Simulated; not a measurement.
Results of a calculation; reference values are marked as such.
Lr87+, 16 electrons, occupied as [Ne] 3s2 3p4 (the NIST ground configuration). Level of theory: non-relativistic Kohn-Sham, PBE, spin-polarised, spherical densities, point nucleus; open shells are filled with parallel spins first (spin-orbit coupling, left out, can overturn this in heavy ions); relativity is left out, which matters for an element this heavy (a radial shooting solver on a logarithmic mesh with Libxc functionals).

Normalised radial functions P(r) = r R(r), r in bohr:

```
   r/bohr * 2s down, o 3p down, + 3d up (the largest magnitude, 4.34, reaches the edge; | marks zero, & curves that meet)
 0.001046                             &   *
 0.001298                             &    *
 0.001611                             &     *
 0.001999                             &      *
 0.002481                             &       *
 0.003079                             +o        *
 0.003821                             +o         *
 0.004743                             +o          *
 0.005886                             + o          *
 0.007306                             +  o          *
  0.00914                             +   o        *
  0.01134                             +    o      *
  0.01408                             |+     o*
  0.01747                             |+ *     o
  0.02169                          *  | +       o
  0.02691                  *          |   +       o
   0.0334          *                  |     +     o
  0.04146    *                        |        +o
  0.05145  *                          |    o      +
  0.06386    *                       o|               +
  0.07925         *          o        |                  +
  0.09836             o  *            |                   +
   0.1231          o            *     |                 +
   0.1527            o              * |             +
   0.1895                 o          *|       +
   0.2352                       o     *   +
    0.292                           o *+
   0.3624                             &
   0.4497                             &
```

2s down: eigenvalue -30535 eV, 1 radial node at r = 0.0196 bohr, <r> = 0.0605 bohr, 90 % of the charge inside 0.0923 bohr. 3p down: eigenvalue -12543.5 eV, 1 radial node at r = 0.0615 bohr, <r> = 0.132 bohr, 90 % of the charge inside 0.195 bohr. 3d up (empty): eigenvalue -12240.8 eV, 0 radial nodes, <r> = 0.113 bohr, 90 % of the charge inside 0.171 bohr.

Run time: the run behind this took 0.09 s of wall time on one thread (processor not recorded).
